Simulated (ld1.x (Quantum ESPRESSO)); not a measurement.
## arsenic: excitation energies, all-electron against PAW

arsenic, PAW, made with ld1.x (Quantum ESPRESSO) 7.5 (LDA (PZ), fully relativistic). Core [Ne] 3s2, reference 3p6 3d10 4s1 4p4. Waves: 4s (bound): rcut 1.25, rcutus 1.60 bohr; 4s channel at 0.45 Ry: rcut 1.25, rcutus 1.60 bohr; 3p (bound): rcut 1.00, rcutus 1.20 bohr; 4p (bound): rcut 1.00, rcutus 1.20 bohr; 3d (bound): rcut 1.10, rcutus 1.35 bohr; 3d channel at -0.8 Ry: rcut 1.10, rcutus 1.35 bohr. Local part: all-electron potential smoothed inside 1.05 bohr (lloc = -1). Core correction: a·sin(br)/r model core, default radius (ld1.x builds one for every PAW set, though the input has nlcc=.false.). Augmentation charge: PSQ, radius 0.80 bohr.

Open shells are filled in proportion to 2j + 1 (rel_dist='average').

Energies are relative to the spin-unpolarised reference configuration 3p6 3d10 4s1 4p4; without spin polarisation the order of configurations can differ from experiment. Not all tests gave a result: test run stopped at test 4 of 7 (negative rho).

| valence configuration | charge | ΔE all-electron (eV) | error AE − PS (meV) |
| --- | --- | --- | --- |
| 3p6 3d10 4s2 4p3 | 0 | -9.477 | -1.0 |
| 3p6 3d10 4s2 4p2 | +1 | -0.149 | +0.5 |
| 3p6 3d10 4s2 4p1 | +2 | 18.018 | +1.8 |

Levels in the configuration 3p6 3d10 4s2 4p2:

| level | all-electron (eV) | pseudo (eV) |
| --- | --- | --- |
| 3p j=1/2 | -146.573 | -146.579 |
| 3p j=3/2 | -141.537 | -141.542 |
| 3d j=3/2 | -51.099 | -51.104 |
| 3d j=5/2 | -50.368 | -50.372 |
| 4s j=1/2 | -23.603 | -23.595 |
| 4p j=1/2 | -13.777 | -13.774 |
| 4p j=3/2 | -13.431 | -13.429 |

The ghost test of this file was not conclusive.

Run time: the calculation behind this needed 1.5 s of wall time on one thread (processor not recorded).
